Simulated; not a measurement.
Species: Am. Configuration: [Rn] 5f7 7s2.

All-electron calculation, non-relativistic Kohn-Sham, exchange-only B88, spin-polarised, spherical densities, point nucleus; open shells are filled with parallel spins first (spin-orbit coupling, left out, can overturn this in heavy ions); relativity is left out, which matters for an element this heavy. Program: a radial shooting solver on a logarithmic mesh with Libxc functionals.

Energy parts (hartree):
total: -27696.1274
kinetic: 27696.1274
electron-nucleus: -65723.4839
Hartree: 10786.2389
exchange: -455.0100

Orbitals (lengths in bohr, moments of r in powers of bohr):
orbital,occ.,eigenvalue (hartree),<1/r>,<r^2>
1s up,1,-3946.387,94.44,0.0003383
1s down,1,-3946.387,94.44,0.0003383
2s up,1,-688.7444,22.43,0.005182
2s down,1,-688.7418,22.43,0.005181
2p up,3,-667.1215,22.47,0.003801
2p down,3,-667.1201,22.47,0.003801
3s up,1,-175.2145,8.855,0.03107
3s down,1,-175.1746,8.855,0.03107
3p up,3,-164.5573,8.822,0.02830
3p down,3,-164.5206,8.823,0.02829
3d up,5,-144.6348,8.777,0.02134
3d down,5,-144.6080,8.778,0.02134
4s up,1,-44.74778,4.035,0.1382
4s down,1,-44.73229,4.035,0.1381
4p up,3,-39.77321,3.961,0.1382
4p down,3,-39.75661,3.961,0.1381
4d up,5,-30.48097,3.815,0.1361
4d down,5,-30.46093,3.815,0.1360
4f up,7,-17.56293,3.590,0.1257
4f down,7,-17.53130,3.591,0.1255
5s up,1,-9.67971,1.888,0.5767
5s down,1,-9.53260,1.896,0.5730
5p up,3,-7.71933,1.798,0.6266
5p down,3,-7.56445,1.807,0.6224
5d up,5,-4.27575,1.597,0.7745
5d down,5,-4.10586,1.606,0.7697
6s up,1,-1.32657,0.7957,2.935
6s down,1,-1.20455,0.7744,3.078
6p up,3,-0.78905,0.6986,3.796
6p down,3,-0.69304,0.6720,4.071
5f up,7,-0.36369,1.111,1.732
5f down,0,-0.19694,1.081,1.970
7s up,1,-0.10167,0.2573,26.26
7s down,1,-0.09362,0.2454,28.83

The highest occupied level is 7s down at -2.548 eV. The configuration is held as typed, so some empty levels lie below it. Spin moment in Bohr magnetons: 7. The density falls to 0.001 e/bohr^3 at r = 5.50 bohr. The spin density at the nucleus is 0.751 e/bohr^3 (1s 0.005, 2s -0.406, 3s -1.048, 4s 0.173, 5s -5.260, 6s 6.418, 7s 0.869). Summed over all electrons, <r^2> = 114.1 bohr^2, which gives a Langevin (diamagnetic) susceptibility term of -90.4 x 10^-6 cm^3/mol.

The calculation behind this took 0.51 s of wall time on one thread (processor not recorded).
